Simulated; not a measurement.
A set of 12 reactions (ligand exchange), with CCSD(T)/CBS values in kJ/mol:

```csv
reaction,ΔE
`[SiH3][BH][GaH2]` + `[OH][SnH2][OH]` → `[OH][SnH2][O][SiH3]` + `[BH2][GaH2]`,-109.0
`OCSC[SiH3]` + HBr → `[SiH3]Br` + `CSCO`,-96.6
`B/C=C/CC` + `OBF` → `BOBF` + `C=CCC`,-82.1
`FC1OCN1[SiH3]` + `C[NH][AlH][F]` → `C[N]([SiH3])[AlH][F]` + `FC1NCO1`,-1.0
`[SiH3]/C=C/I` + `[OH][Ge][OH]` → `[OH][Ge][O][SiH3]` + `C=CI`,-101.3
`[SiH3][BH][GaH2]` + `[NH2][Ge][OH]` → `[NH2][Ge][O][SiH3]` + `[BH2][GaH2]`,-110.6
`CN[CH2][SnH3]` + `C[SiH2]N` → `C[SiH2][NH][SnH3]` + `CNC`,-33.7
`C=CS[SiH3]` + `NC(N)(F)F` → `NC(F)(F)N[SiH3]` + `C=CS`,10.3
`B[SiH]1CC1=C` + `BNCC=C` → `BN(B)CC=C` + `C=C1C[SiH2]1`,-102.8
`O[SiH]([SiH3])Cl` + CH₃OH → `CO[SiH](O)Cl` + SiH₄,-125.8
`[F][In]([F])[SiH3]` + H₂Se → `[F][In]([F])[SeH]` + SiH₄,-55.6
`CSB(F)Cl` + H₂S → `FB(S)Cl` + CH₃SH,8.3
```

Calculated with an electronic-structure code (gas phase, PBE0-D4/def2-TZVP geometries, no zero-point term in ΔE). CCSD(T)/CBS is the MP2 limit (def2-TZVPP, def2-QZVPP) plus CCSD(T) − MP2 in def2-TZVPP, frozen cores. This one scheme is used for every species. Double bonds are as drawn, so ΔE can hold a change between cis and trans. DFT in def2-TZVPP. B3LYP here is the variant with VWN-RPA as its local correlation; programs differ in this. Elements past krypton have def2 core potentials. For Br, Ga, Ge, I, In, Se, Sn outer-core shells are correlated without core-valence functions, which leaves a few kJ/mol of doubt a bond. Scalar relativity is left out up to krypton. One conformer a species, not always the lowest.

(1) Give the mean, mean absolute and largest difference (level minus CCSD(T)/CBS, kJ/mol) for: PBE-D4, r2SCAN-D4, PBE0-D4, B3LYP-D4, ωB97X-V, B2PLYP, PBE0, B3LYP, HF/def2-TZVPP, MP2/def2-TZVPP, CCSD/def2-TZVPP, CCSD(T)/def2-TZVPP, HF/CBS(def2), CCSD/CBS(def2). (Estimate.)

The largest T1 diagnostic in the set is 0.016, for `[F][In]([F])[SiH3]` (customary mark 0.02).

CCSD(T)/CBS is a level of theory with its own doubt, and the functionals carry their triple-zeta basis error, so these figures describe this set and don't rank the functionals.

Answers

(1) The program gave:
```json
{"level": "PBE-D4", "mean": "13.2", "mean absolute": "13.2", "largest": "28.2"}
{"level": "r2SCAN-D4", "mean": "3.9", "mean absolute": "4.0", "largest": "12.0"}
{"level": "PBE0-D4", "mean": "7.9", "mean absolute": "8.0", "largest": "17.2"}
{"level": "B3LYP-D4", "mean": "1.3", "mean absolute": "1.9", "largest": "4.1"}
{"level": "ωB97X-V", "mean": "0.3", "mean absolute": "1.2", "largest": "3.5"}
{"level": "B2PLYP", "mean": "-1.1", "mean absolute": "2.6", "largest": "-5.2"}
{"level": "PBE0", "mean": "8.0", "mean absolute": "9.0", "largest": "17.9"}
{"level": "B3LYP", "mean": "1.6", "mean absolute": "3.6", "largest": "10.1"}
{"level": "HF/def2-TZVPP", "mean": "-13.8", "mean absolute": "14.7", "largest": "-28.3"}
{"level": "MP2/def2-TZVPP", "mean": "-2.9", "mean absolute": "3.6", "largest": "-9.3"}
{"level": "CCSD/def2-TZVPP", "mean": "-2.0", "mean absolute": "2.5", "largest": "-4.9"}
{"level": "CCSD(T)/def2-TZVPP", "mean": "-0.3", "mean absolute": "1.3", "largest": "4.4"}
{"level": "HF/CBS(def2)", "mean": "-14.9", "mean absolute": "15.8", "largest": "-31.3"}
{"level": "CCSD/CBS(def2)", "mean": "-1.7", "mean absolute": "2.0", "largest": "-3.6"}
```

Wall-clock times of runs on species here (2 to 15 atoms): PBE0-D4/def2-TZVPP single point (45 runs), 0.25 to 9.6 s each on 2 to 4 threads; B3LYP-D4/def2-TZVPP single point (45 runs), 0.25 to 14 s each on 2 to 4 threads; wB97X-V/def2-TZVPP single point (45 runs), 0.45 to 17 s each on 2 to 4 threads; CCSD(T)/def2-QZVPP single point (11 runs), 6.5 s to 5.6 min each on 2 to 4 threads, plus one NVIDIA H100 GPU for 2 of the runs; PBE0-D4/def2-TZVP relaxation (45 runs), 0.6 s to 1.8 min each on 2 to 4 threads, plus one NVIDIA H100 GPU for one of the runs; PBE0-D4/def2-TZVP vibrational analysis (36 runs), 2.9 s to 3.9 min each on 2 to 4 threads. They ran on various AMD EPYC, Arm Neoverse and Intel Xeon processors (where recorded). Some hosts and some GPUs were shared with other jobs. The program was a development build.
